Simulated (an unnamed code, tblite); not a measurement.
Cost and result up the ladder for CoCl(CO)4 (CoC₄ClO₄) (10 atoms). Total charge 0; singlet. Geometry: r2SCAN-D4/def2-SVP.

| atom | x (Å) | y (Å) | z (Å) |
| --- | --- | --- | --- |
| Co1 | -0.0362 | 0.0700 | -0.0273 |
| Cl2 | -1.0258 | 1.9746 | -0.7926 |
| C3 | 0.7242 | -1.3926 | 0.5619 |
| O4 | 1.2216 | -2.3492 | 0.9476 |
| C5 | -1.2979 | -0.7801 | -1.0106 |
| O6 | -2.1177 | -1.2542 | -1.6508 |
| C7 | -0.4732 | 0.7038 | 1.6123 |
| O8 | -0.7775 | 1.1584 | 2.6160 |
| C9 | 1.4433 | 0.7065 | -0.8563 |
| O10 | 2.3393 | 1.1628 | -1.4002 |

The unnamed code on 4 threads of Arm Neoverse V1 on a shared host; xTB runs through tblite. Times are rough, summed over both states, and most runs start from the orbitals of an earlier one. PBE0-D4/def2-TZVP serves as the yardstick here, not as an exact answer. The other state is a doublet.

The xTB rows come from tblite.

Raw xTB energies of ions are shifted by several eV.

```json
{"level": "GFN1-xTB", "functions": "50"}
{"level": "GFN2-xTB", "functions": "50"}
{"level": "PBE-D4/def2-TZVP", "functions": "330", "wall time": "30 s"}
{"level": "PBE0-D4/def2-TZVP", "functions": "330", "wall time": "74 s"}
{"level": "r2SCAN-D4/def2-TZVP (with forces)", "functions": "330", "wall time": "84 s"}
```

**Question.** Estimate what each level gives for the vertical IE (eV).

**Answer.** 
| level | vertical IE (eV) | difference from PBE0-D4/def2-TZVP (eV) |
| --- | --- | --- |
| GFN1-xTB | 15.27 | 6.18 |
| GFN2-xTB | 13.71 | 4.62 |
| PBE-D4/def2-TZVP | 9.16 | 0.07 |
| PBE0-D4/def2-TZVP | 9.09 | 0.00 |
| r2SCAN-D4/def2-TZVP (with forces) | 9.22 | 0.13 |
